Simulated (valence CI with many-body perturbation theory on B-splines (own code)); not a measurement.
# Bk XXXIII in brief

Level of theory: configuration interaction combined with many-body perturbation theory (CI+MBPT): five valence electrons over a frozen Dirac-Fock core [Kr] 4d10 4f14, a basis of 9 s, 9 p, 8 d, 6 f, 3 g, 1 h functions for each j, with the one-electron correlation potential Σ1, the two-electron term Σ2, the three-electron term Σ3, Breit, model QED; selected CI, second order for the rest (own B-spline code, finite nucleus).

No measured spectrum was set against this ion. As an estimate, large intervals hold to a few tenths of a per cent, small ones and those within an open d or f shell to about a per cent. The list stops below the first excitations out of the core.

Levels are named by their leading jj configuration (3d3/2^4 stands for four electrons in 3d with j = 3/2), which in mixed levels can hold well under half, so a name can repeat and another be missing.

Rates and lifetimes use the calculated energies. Strong lines usually hold to 10 to 20 %, long lifetimes can be off by a factor of two.

(1) What is the ground level?

(2) Name the longest-lived excited levels whose lifetime is computed, and their main decay.

(3) Where does the other parity begin?

(4) How well does LS coupling describe the low levels?

(5) What is the ionisation energy?

Results:

(1) (5s^2 5p1/2^2 5p3/2) J=3/2, composition 48 % 5s2 5p3 2P° + 27 % 5s2 5p3 2D° + 25 % 5s2 5p3 4S°, g = 1.352.

(2) (5s^2 5p1/2 5p3/2^2) J=5/2 at 794360 cm⁻¹ lives 369 ns, mostly by M1 to (5s^2 5p1/2^2 5p3/2) J=3/2; (5s^2 5p1/2 5p3/2^2) J=1/2 at 832010 cm⁻¹ lives 172 ns, mostly by M1 to (5s^2 5p1/2^2 5p3/2) J=3/2; (5s^2 5p1/2 5p3/2^2) J=3/2 at 765290 cm⁻¹ lives 121 ns, mostly by M1 to (5s^2 5p1/2^2 5p3/2) J=3/2.

(3) At (5s^2 5p1/2^2 5d3/2) J=3/2, 967660 cm⁻¹.

(4) Among the lowest 10 levels the leading LS term, summed over configurations, holds 61 % on average. For single configurations the figures are 60 % in LS and 97 % in jj coupling. Terms mix most in the J = 5/2 level at 1144400 cm⁻¹, where the leading one holds 33 %.

(5) 1062.8 eV; NIST lists 1080 ± 50 eV (theoretical).

Time and hardware: the run behind this took 2.9 min of wall time on one thread of Arm Neoverse V1. The host was shared with other jobs, which can slow a run.
